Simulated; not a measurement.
Task: Name a neutral molecule of C, S, Sb and H with LUMO energy (PBE/def2-TZVPP) between -1.95 and -1.65 eV and HOMO–LUMO gap (PBE/def2-TZVPP) between 4.05 and 4.35 eV (PBE0-D4/def2-TZVP geometry).

Result: `C[CH2][SbH][SH]` (-1.70 eV, 4.07 eV); `[CH3][SbH][SH]` (-1.68 eV, 4.24 eV). Other molecules can fit too; these were computed, each in one conformer that needn't be the lowest.

Wall time of a run on species here: PBE0-D4/def2-TZVP vibrational analysis, 2.2 min. It ran on 2 threads of Arm Neoverse V1. Shared host; development build.
